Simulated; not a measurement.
Question: Species: the actinium ion Ac82+. Configuration: [He] 2s2 2p3. All-electron calculation, scalar-relativistic Kohn-Sham, BLYP, spin-polarised, spherical densities, finite nucleus; open shells are filled with parallel spins first (spin-orbit coupling, left out, can overturn this in heavy ions); Fermi nuclear charge, rms radius 5.6697 fm. Program: a radial shooting solver on a logarithmic mesh with Libxc functionals. Some entries of the table are withheld. Estimate them.

orbital  occ.  eigenvalue (hartree)  <1/r> (bohr^-1)
1s up       1                   (1)              (2)
1s down     1                   (3)              (4)
2s up       1                   (5)            28.06
2s down     1                   (6)            27.99
2p up       3             -938.8435            23.84
2p down     0             -933.9022            23.80

Answer: 
(1) 1s up eigenvalue (hartree): -4293.276
(2) 1s up <1/r> (bohr^-1): 115.8
(3) 1s down eigenvalue (hartree): -4290.814
(4) 1s down <1/r> (bohr^-1): 115.9
(5) 2s up eigenvalue (hartree): -1050.706
(6) 2s down eigenvalue (hartree): -1046.344

The calculation behind this needed 0.07 s of wall time on one thread (processor not recorded).
